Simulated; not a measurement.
# Molecular dynamics of Si

The input (input.yaml):

```yaml
crystal:
  lattice:
    - [0.0, 5.43, 5.43]
    - [5.43, 0.0, 5.43]
    - [5.43, 5.43, 0.0]
  atoms:
    - { symbol: Si, position: [0.0, 0.0, 0.0] }
    - { symbol: Si, position: [0.125, 0.125, 0.125] }
    - { symbol: Si, position: [0.0, 0.0, 0.5] }
    - { symbol: Si, position: [0.125, 0.125, 0.625] }
    - { symbol: Si, position: [0.0, 0.5, 0.0] }
    - { symbol: Si, position: [0.125, 0.625, 0.125] }
    - { symbol: Si, position: [0.0, 0.5, 0.5] }
    - { symbol: Si, position: [0.125, 0.625, 0.625] }
    - { symbol: Si, position: [0.5, 0.0, 0.0] }
    - { symbol: Si, position: [0.625, 0.125, 0.125] }
    - { symbol: Si, position: [0.5, 0.0, 0.5] }
    - { symbol: Si, position: [0.625, 0.125, 0.625] }
    - { symbol: Si, position: [0.5, 0.5, 0.0] }
    - { symbol: Si, position: [0.625, 0.625, 0.125] }
    - { symbol: Si, position: [0.5, 0.5, 0.5] }
    - { symbol: Si, position: [0.625, 0.625, 0.625] }
basis:
  ecutwfc: 420.0
kpoints:
  mp_grid: { grid: [2, 2, 2] }
hamiltonian:
  xc: pbesol
scf:
  occupations: { method: fermi_dirac, width: 0.3 }
  lower_state_search: "off"
md:
  timestep: 2
  n_steps: 270
  ensemble: nvt_langevin
  temperature: 300.0
  initial_velocities: maxwell_boltzmann
  seed: 542886
  friction: 0.02
  temperature_schedule: [{ n_steps: 270, end_temperature: 3500.0 }]
```

Command:

```bash
$ dft run input.yaml --threads 1 --pin off --max-ram 3072MiB --backend cpu --events-out ev --progress --plain --runs-dir out
```

It starts from a structure without forces on its atoms.

Output, in part (step lines):

```
md step     0: t =     0.00 fs  T =   281.2 K (target 300.0 K)  F+E_penalty+E_count = -9942.62848390 eV  E_kin = 0.581670 eV  (7 SCF iters)
md step     1: t =     2.00 fs  T =   253.9 K (target 305.9 K)  F+E_penalty+E_count = -9942.61937579 eV  E_kin = 0.525032 eV  (6 SCF iters)
md step     2: t =     4.00 fs  T =   219.2 K (target 317.8 K)  F+E_penalty+E_count = -9942.59651693 eV  E_kin = 0.453410 eV  (6 SCF iters)
md step     3: t =     6.00 fs  T =   216.8 K (target 329.6 K)  F+E_penalty+E_count = -9942.56457091 eV  E_kin = 0.448374 eV  (6 SCF iters)
md step     4: t =     8.00 fs  T =   201.3 K (target 341.5 K)  F+E_penalty+E_count = -9942.52399026 eV  E_kin = 0.416358 eV  (6 SCF iters)
md step     5: t =    10.00 fs  T =   198.9 K (target 353.3 K)  F+E_penalty+E_count = -9942.47758541 eV  E_kin = 0.411342 eV  (5 SCF iters)
md step     6: t =    12.00 fs  T =   179.2 K (target 365.2 K)  F+E_penalty+E_count = -9942.42833368 eV  E_kin = 0.370537 eV  (5 SCF iters)
md step     7: t =    14.00 fs  T =   175.7 K (target 377.0 K)  F+E_penalty+E_count = -9942.37843634 eV  E_kin = 0.363430 eV  (5 SCF iters)
[... lines left out ...]
md step   269: t =   538.00 fs  T =  3465.6 K (target 3482.2 K)  F+E_penalty+E_count = -9933.64189003 eV  E_kin = 7.167493 eV  (5 SCF iters)
md step   270: t =   540.00 fs  T =  3912.1 K (target 3494.1 K)  F+E_penalty+E_count = -9933.75853476 eV  E_kin = 8.090886 eV  (7 SCF iters)
```

The steps, from the saved trajectory:

```csv
time (fs),T (K),potential energy less start (eV)
0.0,281,0.000
18.0,147,0.352
36.0,271,0.387
54.0,313,0.616
72.0,444,0.570
90.0,649,0.998
108.0,818,1.109
126.0,467,1.430
144.0,675,1.159
162.0,816,1.722
180.0,967,1.373
198.0,881,1.789
216.0,1762,1.400
234.0,979,3.275
252.0,1320,3.915
270.0,1836,3.289
288.0,2245,3.798
306.0,2182,5.099
324.0,1809,5.740
342.0,1883,6.300
360.0,1901,7.386
378.0,1764,7.350
396.0,2549,8.229
414.0,2645,7.364
432.0,2407,6.965
450.0,2644,7.233
468.0,2674,8.219
486.0,2466,8.078
504.0,2811,8.538
522.0,2594,10.020
540.0,3912,8.870
```

All steps were run. The schedule's set-point averaged 2700 K over the second half and the system 2402 K. A run of 0.54 ps of so small a system gives no equilibrium averages. Limits of this set-up: coarse k mesh.

Mean squared displacements from the first frame to the last, about the centre of mass: Si 1.94 Å².

Last frame:

```xyz
16
Lattice="0.0000 5.4300 5.4300 5.4300 0.0000 5.4300 5.4300 5.4300 0.0000" Properties=species:S:1:pos:R:3
Si 1.458 1.116 0.213
Si 0.206 0.125 2.484
Si 3.826 2.403 1.475
Si 3.824 4.644 1.077
Si 4.985 -0.338 2.565
Si 4.364 1.738 4.250
Si 5.702 3.652 4.043
Si 8.668 4.529 4.161
Si -0.424 2.642 1.755
Si 1.529 4.202 3.715
Si 2.111 5.716 2.293
Si 3.505 7.545 4.270
Si 2.671 3.406 5.355
Si 4.136 5.809 5.435
Si 6.944 5.984 4.643
Si 6.597 7.742 6.765
```

Run time: 26 min on 1 thread of Arm Neoverse V1 (shared host), peak memory 0.65 GiB.
